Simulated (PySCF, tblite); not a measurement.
Species: C6H7ClO2Si.
Z-matrix (Å and degrees, GFN2-xTB geometry), rows numbered from 1:
```
C 
C   1  1.4830
O   2  1.3350  1  118.45
C   3  1.3564  2  107.39  1  -179.19
C   4  1.4341  3  121.69  2  -179.59
O   5  1.1932  4  127.65  3  -179.35
Cl  5  1.7757  4  112.12  3     0.76
C   4  1.3813  3  109.27  2    -0.06
C   2  1.3817  1  130.19  3  -179.19
Si  9  1.8760  2  127.42  1    -1.50
H   1  1.0871  2  109.76  3   -21.84
H   1  1.0903  2  110.30  3    97.47
H   1  1.0869  2  110.22  3  -143.14
H   8  1.0706  4  125.59  3  -179.83
H  10  1.4605  9  108.22  2  -179.19
H  10  1.4649  9  108.49  2    60.02
H  10  1.4661  9  108.28  2   -59.03
```

Level of theory: PBE0/pcSseg-1 in PySCF (dipole) on a GFN2-xTB geometry, gas phase.

Masses are those of the commonest isotopes; rigid-rotor values at the optimised geometry. The values belong to one conformer with, in the numbering `[CH3:1][c:2]1[o:3][c:4]([C:5](=[O:6])[Cl:7])[cH:8][c:9]1[SiH3:10]`, O3–C4–C5–O6 -179°.

(1) Give the principal moments of inertia and the rotational constants in GHz.

(2) Classify the top.

(3) Is it planar, by Δ = Ic − Ia − Ib?

(4) Give the other two planar moments, Paa and Pbb, and the rms extents of the mass along the axes.

(5) Give the coordinates in the principal-axis frame, origin at the centre of mass.

(6) Which types of transition are allowed, and where do some lines up to J = 3 fall?

Results:

(1) Ia = 236.94, Ib = 962.61, Ic = 1190.53 u·Å²; 505379 MHz·u·Å²/I gives 2133, 525.0 and 424.5 MHz, that is A = 2.1329, B = 0.5250, C = 0.4245 GHz.

(2) An asymmetric top; Ray's κ = -0.882.

(3) Not planar: Δ = Ic − Ia − Ib = -9.02 u·Å². For a rigid frame Δ = −2 Σ m c², so Σ m c² = 4.51 u·Å² lies off the ab plane: 4.46 from hydrogen and 0.05 from heavier atoms. The atom farthest from that plane is 1.22 Å away.

(4) Paa = Σ m a² = (Ib + Ic − Ia)/2 = 958.10 and Pbb = Σ m b² = (Ia + Ic − Ib)/2 = 232.43 u·Å². With the mass M = 173.99 u, the rms extents √(P/M) along a, b and c are 2.35, 1.16, 0.16 Å.

(5) The sense of each axis is arbitrary; atoms in the order of the calculation.
| atom | mass (u) | a (Å) | b (Å) | c (Å) |
| --- | --- | --- | --- | --- |
| C1 | 12.000 | -1.802 | -2.315 | 0.021 |
| C2 | 12.000 | -1.133 | -0.991 | 0.007 |
| O3 | 15.995 | 0.202 | -0.953 | 0.010 |
| C4 | 12.000 | 0.570 | 0.353 | 0.014 |
| C5 | 12.000 | 1.949 | 0.747 | 0.009 |
| O6 | 15.995 | 2.390 | 1.855 | 0.023 |
| Cl7 | 34.969 | 3.043 | -0.651 | -0.023 |
| C8 | 12.000 | -0.562 | 1.145 | 0.011 |
| C9 | 12.000 | -1.673 | 0.280 | 0.005 |
| Si10 | 27.977 | -3.490 | 0.748 | -0.019 |
| H11 | 1.008 | -1.119 | -3.076 | -0.349 |
| H12 | 1.008 | -2.094 | -2.580 | 1.037 |
| H13 | 1.008 | -2.698 | -2.290 | -0.594 |
| H14 | 1.008 | -0.572 | 2.216 | 0.011 |
| H15 | 1.008 | -3.586 | 2.205 | -0.034 |
| H16 | 1.008 | -4.130 | 0.185 | 1.173 |
| H17 | 1.008 | -4.096 | 0.174 | -1.224 |

(6) The dipole components are |μa| = 4.81 D, |μb| = 1.82 D, |μc| = 0.04 D. Intensities carry the squares of the components, which stand as 1.00 : 0.14 : 0.00 (a : b : c). Some lines, for components of 0.1 D or more:

```csv
type,branch,"J(Ka,Kc)",MHz,lower level (cm⁻¹)
a,Q,"2(1,1) ← 2(1,2)",302,0.145
a,R,"1(0,1) ← 0(0,0)",950,0.000
b,R,"3(0,3) ← 2(1,2)",1318,0.145
b,Q,"1(1,0) ← 1(0,1)",1708,0.032
a,R,"2(0,2) ← 1(0,1)",1894,0.032
b,Q,"3(1,2) ← 3(0,3)",1980,0.189
a,R,"2(1,1) ← 1(1,0)",2000,0.089
b,R,"1(1,1) ← 0(0,0)",2557,0.000
a,R,"3(1,3) ← 2(1,2)",2695,0.145
a,R,"3(0,3) ← 2(0,2)",2830,0.095
a,R,"3(2,2) ← 2(2,1)",2849,0.316
a,R,"3(1,2) ← 2(1,1)",2996,0.155
b,R,"2(1,2) ← 1(0,1)",3406,0.032
b,R,"3(1,3) ← 2(0,2)",4207,0.095
b,Q,"3(2,1) ← 3(1,2)",4699,0.255
b,Q,"2(2,0) ← 2(1,1)",4828,0.155
b,Q,"2(2,1) ← 2(1,2)",5125,0.145
b,Q,"3(2,2) ← 3(1,3)",5279,0.235
b,R,"2(2,1) ← 1(1,0)",6823,0.089
b,R,"2(2,0) ← 1(1,1)",6928,0.085
b,R,"3(2,2) ← 2(1,1)",7672,0.155
b,R,"3(2,1) ← 2(1,2)",7997,0.145
b,Q,"3(3,0) ← 3(2,1)",8271,0.412
b,Q,"3(3,1) ← 3(2,2)",8294,0.411
b,R,"3(3,1) ← 2(2,0)",11138,0.316
b,R,"3(3,0) ← 2(2,1)",11142,0.316
```

Its GFN2-xTB frequencies are all real (lowest 26 cm⁻¹). No vibrational averaging or centrifugal distortion is included, and the geometry carries the error of its method. A rigid rotor knows nothing of internal rotation, which can split or shift real lines. Quadrupole hyperfine structure (35Cl) is left out.

Wall-clock times with 17 atoms in the input: PBE0/pcSseg-1 NMR shielding in PySCF, 58 s, on one thread of Arm Neoverse V1. The times give a sense of scale. The hosts were shared, so the times are rough.
